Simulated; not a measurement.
Ionisation of the seaborgium ion Sg+, [Rn] 5f14 6d3 7s2, to [Rn] 5f14 6d3 7s1 as the strength of local exchange is varied. Method: non-relativistic Kohn-Sham, Slater X-alpha exchange (alpha = 2/3 is LDA exchange), no correlation, spin-polarised, spherical densities, point nucleus; open shells are filled with parallel spins first (spin-orbit coupling, left out, can overturn this in heavy ions); relativity is left out, which matters for an element this heavy; computed with a radial shooting solver on a logarithmic mesh with Libxc functionals.

| alpha | E(Sg+) (hartree) | exchange (hartree) | IE (eV) | -e of the level emptied (eV) | <r> of it (bohr) |
|---|---|---|---|---|---|
| 0.615 | -35865.4155 | -484.6732 | 11.801 | 9.204 (7s) | 3.577 |
| 0.636 | -35881.9692 | -501.4607 | 11.912 | 9.326 (7s) | 3.564 |
| 0.642 | -35886.7003 | -506.2599 | 11.943 | 9.362 (7s) | 3.560 |
| 0.644 | -35888.2775 | -507.8600 | 11.954 | 9.373 (7s) | 3.559 |
| 0.667 | -35906.4200 | -526.2707 | 12.076 | 9.509 (7s) | 3.544 |
| 0.935 | -36118.5132 | -742.1760 | 13.559 | 11.172 (7s) | 3.383 |

NIST Atomic Spectra Database: 17.1 +/- 0.5 eV (semi-empirical). The central value is not met in this range of alpha. Relativity is left out here, which matters for elements this heavy. Open shells are spherical and high-spin; term and fine-structure splittings are not resolved.

Time and hardware: 12 timed runs behind this needed 0.35 to 0.38 s of wall time each (median 0.37 s), on one thread (processor not recorded).
